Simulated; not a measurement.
All-electron atom: Rn58+ in [Ar] 3d10. All-electron calculation, Dirac Kohn-Sham, BLYP, spin-unpolarised, spherical densities, finite nucleus; Fermi nuclear charge, rms radius 5.6915 fm. Program: a radial shooting solver on a logarithmic mesh with Libxc functionals.

Normalised radial functions P(r) = r R(r) (large component), r in bohr:

r           3d5/2
0.0008095  0.0000
0.001005   0.0000
0.001247   0.0001
0.001547   0.0002
0.001921   0.0003
0.002384   0.0006
0.002982   0.0010
0.003701   0.0019
0.004593   0.0036
0.005701   0.0065
0.007075   0.0118
0.008781   0.0212
0.0109     0.0376
0.01363    0.0674
0.01692    0.1161
0.021      0.1960
0.02607    0.3225
0.03235    0.5144
0.04015    0.7901
0.04983    1.1588
0.06234    1.6248
0.07737    2.0999
0.09603    2.4993
0.1192     2.6926
0.1479     2.5708
0.1836     2.1196
0.2278     1.4604
0.285      0.7845
0.3538     0.3249
0.4391     0.0955
0.5449     0.0186

3d5/2: eigenvalue -6093.2 eV, 0 radial nodes, <r> = 0.147 bohr, 90 % of the charge inside 0.226 bohr.

Run time: the calculation behind this needed 0.06 s (wall time) on one thread (processor not recorded).
